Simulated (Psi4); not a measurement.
Two rigid molecules brought together: C5H5N ··· H3O+ (SMILES c1ccncc1 and [OH3+]) (charge +1). Monomers: optimised at B3LYP-D3(BJ) (def2-TZVP), held rigid. Orientation: lowest of the rigid-body minima from ten starts at GFN2-xTB. Only R, the distance of the centres of mass, is varied, so the lowest point isn't the relaxed dimer.

HF/aug-cc-pVDZ, counterpoise-corrected (Psi4); SAPT0/jun-cc-pVDZ, frozen core (Psi4).

Interaction energies in kcal/mol:

| R / Å | HF/aug-cc-pVDZ |
|---|---|
| 3.79 | -40.01 |
| 3.96 | -39.77 |
| 4.21 | -35.19 |
| 4.49 | -28.81 |
| 4.76 | -23.31 |
| 5.26 | -15.86 |
| 5.95 | -10.04 |
| 6.99 | -5.92 |
| 8.26 | -3.65 |

Question: Estimate the SAPT0/jun-cc-pVDZ values at these points.

Answer: 3.79: -46.18; 3.96: -43.94; 4.21: -37.62; 4.49: -30.27; 4.76: -24.30; 5.26: -16.42; 5.95: -10.36; 6.99: -6.11; 8.26: -3.77 (kcal/mol).
